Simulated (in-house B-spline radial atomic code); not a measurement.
Whole-atom quantities along the 59-electron series, configuration [Kr] 4d10 4f13. Computed with an all-electron radial atomic-structure program (B-spline basis): non-relativistic Hartree-Fock, average of the configuration, point nuclei.

This level leaves out relativity, spin-orbit splitting included, which matters for heavy ions.

| ion | Z | E/Z² (Eh) | Σ<r²> (bohr²) | n(0)/Z³ (bohr⁻³) | Lamb diamagnetic shielding (ppm) | repulsion over attraction |
| --- | --- | --- | --- | --- | --- | --- |
| Hg21+ | 80 | -2.8499 | 7.6184 | 0.71725 | 9381.41 | 0.13723 |
| Tl22+ | 81 | ? | ? | ? | ? | ? |
| Pb23+ | 82 | ? | ? | ? | ? | ? |
| Bi24+ | 83 | -2.883 | 6.6624 | 0.71819 | 9806.14 | 0.13371 |
| Po25+ | 84 | -2.8936 | 6.3868 | 0.7185 | 9947.63 | 0.13256 |
| At26+ | 85 | ? | ? | ? | ? | ? |
| Rn27+ | 86 | -2.9143 | 5.888 | 0.71909 | 10230.5 | 0.13029 |
| Fr28+ | 87 | -2.9244 | 5.6618 | 0.71937 | 10371.9 | 0.12917 |
| Ra29+ | 88 | -2.9342 | 5.4491 | 0.71966 | 10513.2 | 0.12807 |
| Ac30+ | 89 | -2.944 | 5.249 | 0.71993 | 10654.6 | 0.12698 |
| Th31+ | 90 | -2.9535 | 5.0603 | 0.72021 | 10795.9 | 0.1259 |
| Pa32+ | 91 | -2.9629 | 4.8821 | 0.72048 | 10937.2 | 0.12484 |
| U33+ | 92 | -2.9721 | 4.7137 | 0.72074 | 11078.5 | 0.12379 |
| Np34+ | 93 | -2.9811 | 4.5542 | 0.721 | 11219.7 | 0.12276 |

Q: Fill in the row of Tl22+.

A: E/Z² (Eh): -2.8612; Σ<r²> (bohr²): 7.2758; n(0)/Z³ (bohr⁻³): 0.71757; Lamb diamagnetic shielding (ppm): 9523.03; repulsion over attraction: 0.13605.

Q: Fill in the row of Pb23+.

A: E/Z² (Eh): -2.8722; Σ<r²> (bohr²): 6.958; n(0)/Z³ (bohr⁻³): 0.71788; Lamb diamagnetic shielding (ppm): 9664.61; repulsion over attraction: 0.13487.

Q: Fill in the row of At26+.

A: E/Z² (Eh): -2.9041; Σ<r²> (bohr²): 6.1292; n(0)/Z³ (bohr⁻³): 0.71879; Lamb diamagnetic shielding (ppm): 10089.1; repulsion over attraction: 0.13142.

Q: With what power of Z does the column «Σ<r²> (bohr²)» change over this range?

A: A fit of the logarithm of its size against log Z from Z = 80 to 93 has slope -3.41. Unscreened non-relativistic hydrogenic orbitals would give -2.

Cost: 14 timed runs behind this took 0.06 to 0.33 s of wall time each (median 0.095 s), on one thread (processor not recorded).
